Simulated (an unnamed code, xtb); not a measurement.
## Relative energy of two isomers of CH4BClSi

Structure I is `B=C[SiH2]Cl`, a singlet and structure II is `B/C=[SiH]/Cl`, a singlet. Both are isolated molecules in the gas phase, relaxed with B3LYP/6-31G*; the shapes shown needn't be the lowest conformers.

I (Å):

```xyz
8

C     1.2019    0.6388    0.2354
B     0.6935    1.8985    0.4602
Cl   -0.2896   -1.3947   -1.8673
Si   -0.1705   -0.5810    0.0585
H     2.2314    0.3008    0.1690
H     0.1581    2.9268    0.6470
H    -1.4675    0.0918    0.3237
H    -0.0091   -1.7410    0.9678
```

II (Å):

```xyz
8

C     0.2545   -0.3945   -0.0645
B    -1.0270   -1.1204   -0.4169
Cl    2.7025    1.4729   -1.4441
Si    0.9642    0.3725   -1.4284
H     0.3994    0.3345   -2.7875
H    -1.4402   -1.1170   -1.5459
H    -1.6564   -1.7116    0.4132
H     0.6850   -0.3560    0.9324
```

**Question.** Estimate E(II) − E(I) at the level CCSD(T)/def2-TZVP.

**Answer.** Too close to call at this level: CCSD(T)/def2-TZVP gives E(II) − E(I) = +1.26 kcal/mol.

The same difference at several levels:

```tsv
level	geometry	E(II) − E(I) (kcal/mol)	departure from the last row (kcal/mol)	job, with rough time for the two
GFN2-xTB	GFN2-xTB	−5.18	−6.44	optimisation
HF/STO-3G	GFN2-xTB	+11.08	+9.82	single point, 0.78 s
r2SCAN-D4/def2-SVP	GFN2-xTB	+1.34	+0.09	single point, 4.7 s
B3LYP/6-31G*	B3LYP/6-31G*	−0.33	−1.58	optimisation, 66 s
HF/def2-TZVP	B3LYP/6-31G*	+5.46	+4.20	part of the CCSD(T) run
MP2/def2-TZVP	B3LYP/6-31G*	+0.68	−0.58	part of the CCSD(T) run
CCSD(T)/def2-TZVP	B3LYP/6-31G*	+1.26		single point, 71 s
```

As drawn, II has 1 C–B, 1 C=Si, 1 B–H in place of 1 C=B, 1 C–Si, 1 Si–H.

GFN2-xTB puts the two in the other order. B3LYP/6-31G* finds them nearly level. The largest departure from CCSD(T)/def2-TZVP is that of HF/STO-3G, 9.82 kcal/mol.

With harmonic frequencies from B3LYP/6-31G* (ideal gas, rigid rotor, one conformer each, 298.15 K, 1 atm): on the last row, ΔE + ΔZPE = +2.15, ΔH = +2.10, ΔG = +2.31 kcal/mol.

The correlated steps freeze 12 core orbitals. Mirror images aren't counted in ΔG. Run with the unnamed code, xtb 6.7.1; the last row on 2 threads of Intel(R) Xeon(R) Processor @ 2.50GHz (Skylake/Cascade Lake) on a shared host.
